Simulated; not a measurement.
Reaction (redistribution): `C[CH2][Zn][Cl]` + `[CH3][Zn][N](C)C` → `C[N](C)[Zn][Cl]` + `C[CH2][Zn][CH3]`

Computed with an electronic-structure code on PBE0-D4/def2-TZVP structures; ΔE is electronic, products minus reactants. CCSD(T)/CBS adds triple-zeta CCSD(T) − MP2 to the extrapolated MP2 energy (def2 sets, frozen cores). Functionals use def2-TZVPP. Scalar relativity is left out up to krypton. Each species was taken in one conformer, which may not be the lowest.

```json
{"level": "PBE0-D4", "ΔE (kJ/mol)": "21.8"}
{"level": "CCSD/CBS(def2)", "ΔE (kJ/mol)": "19.1"}
```

Q: What does CCSD(T)/CBS give? (Best estimate.)

A: The calculation gave: +19.6 kJ/mol. The listed levels differ from it by 2.2, -0.5 kJ/mol.

Largest T1 diagnostic among the species: 0.014.

From BLYP to BHLYP (50 % exact exchange), in def2-TZVPP and without D4, ΔE moves by −3.8 kJ/mol. Leaving LDA and LC-ωPBE aside and taking each functional with its dispersion term where it has one, the values, not all of them listed here, spread over 4.7 kJ/mol, from ωB97X-V to BLYP-D4. At CCSD(T), def2-SVP lies −3.5 kJ/mol from the extrapolated value and def2-TZVPP +0.1 kJ/mol.

CCSD(T)/CBS has its own doubt, a few kJ/mol, so smaller differences from it don't rank the levels.

Wall-clock times of runs on species here: PBE0-D4/def2-TZVP vibrational analysis (4 runs), 99 s to 2.3 min each. They ran on 2 to 8 threads of AMD EPYC 7R13 or Arm Neoverse V2 (where recorded), plus one NVIDIA H100 GPU for 2 of the runs. Some shared hosts and GPUs; development build.
